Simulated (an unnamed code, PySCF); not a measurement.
Reaction R1 + R2 → P1 + P2, each structure at its B3LYP-D3(BJ)/def2-SVP stationary point, reached from a drawn start (curvature not checked).
R1: Cl5Nb (SMILES [Cl][Nb]([Cl])([Cl])([Cl])[Cl]), charge 0, multiplicity 1.
P1, Cl4H2NNb (SMILES [NH2][Nb]([Cl])([Cl])([Cl])[Cl]) (charge 0, multiplicity 1, Z-matrix in Å and degrees):
```
Nb
N 1 1.9513
H 2 1.0179 1 123.51
H 2 1.0179 3 112.97 1 -180.00
Cl 1 2.3060 2 119.51 3 89.91
Cl 1 2.3061 2 119.57 3 -90.09
Cl 1 2.3400 2 84.83 3 179.93
Cl 1 2.3401 2 84.84 3 -0.10
```
P2, HCl (SMILES Cl) (charge 0, multiplicity 1, Z-matrix in Å and degrees):
```
Cl
H 1 1.2895
```
R2: NH3 (SMILES N), charge 0, multiplicity 1.

P less R. No zero-point or thermal terms; no spin–orbit coupling.

Frozen-core correlation throughout.

The values were computed with the unnamed code with Gaussian orbitals; PySCF for the D3/D4 terms. No computed number here is a measurement. Elements past Kr take the def2 small-core potentials, without spin–orbit coupling.

Total energies in hartree:

| structure | PBE/def2-TZVPP | B3LYP-D3(BJ)/def2-TZVPP | CCSD(T)/def2-TZVPP |
|---|---|---|---|
| R1 | -2357.447632 | -2358.458791 | -2355.463903 |
| P1 | -1953.318212 | -1954.200538 | -1951.601145 |
| P2 | -460.627433 | -460.836790 | -460.331114 |
| R2 | -56.510747 | -56.589539 | -56.475787 |

Q: Work out the reaction energy at each level in meV (1 hartree = 27211.38625 meV), and say how far PBE/def2-TZVPP lies from CCSD(T)/def2-TZVPP.

A: 
- PBE/def2-TZVPP: (-1953.318212) + (-460.627433) − (-2357.447632) − (-56.510747) = 0.012734 hartree = 346.5 meV
- B3LYP-D3(BJ)/def2-TZVPP: (-1954.200538) + (-460.836790) − (-2358.458791) − (-56.589539) = 0.011002 hartree = 299.4 meV
- CCSD(T)/def2-TZVPP: (-1951.601145) + (-460.331114) − (-2355.463903) − (-56.475787) = 0.007431 hartree = 202.2 meV
PBE/def2-TZVPP less CCSD(T)/def2-TZVPP: 144.3 meV. CCSD(T)/def2-TZVPP is the level counted from, the highest shown, and no exact or measured value.
